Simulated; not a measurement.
The structure below was handed to an optimiser as a first guess. [B3H4O3]+ (intended: SMILES B1OB[OH+]BO1), positions of B1 and O6 exchanged.

```xyz
10

B      0.2887     1.4180    -0.2201
O     -1.4541    -0.1238    -0.0909
B     -0.6601    -1.1350     0.1503
O      0.7533    -0.8358     0.2036
B      1.2170     0.5202    -0.0080
O     -1.0596     1.1757    -0.2758
H     -1.8273     2.0234    -0.4866
H     -1.0093    -2.2337     0.3175
H      1.3883    -1.5382     0.4062
H      2.3632     0.7291     0.0039
```
Charge +1, spin multiplicity 1.

Level of theory: PBE0/def2-TZVP, restricted as run.

After 27 energy evaluations the energy has fallen by 288.8 kcal/mol and it rearranges, SMILES OB1B[OH+]BO1. Against the start: No longer counted as bonds: O2–O6 (1.37 → 2.42 Å). Newly counted as bonds: B1–O2 (2.33 → 1.43 Å). The end point (Cs): minimum.

Final geometry:
Distances (Å): B1–O2 1.425, B1–B5 1.719, B1–O6 1.314, O2–B3 1.320, B3–O4 1.506, B3–H8 1.179, O4–B5 1.448, O4–H9 0.972, B5–H10 1.181, O6–H7 0.966; angles (°): O2–B1–B5 104.9, O2–B1–O6 124.0, B5–B1–O6 131.1, B1–O2–B3 114.2, O2–B3–O4 109.6, O2–B3–H8 132.7, O4–B3–H8 117.6, B3–O4–B5 112.2, B3–O4–H9 123.1, B5–O4–H9 124.7, B1–B5–O4 99.0, B1–B5–H10 144.5, O4–B5–H10 116.5, B1–O6–H7 118.2.

Another start of this set ends 35.6 kcal/mol lower at this level (the intended structure, SMILES B1OB[OH+]BO1; C2v). Bonds are judged by distance (1.2 times the sum of covalent radii, 1.32 for bridging hydrogen, 1.5 where pieces are held stiffly; atoms across a flat four-ring of two O, N, S or halogen bridges, and doubly bridged s-block atoms, are not joined).
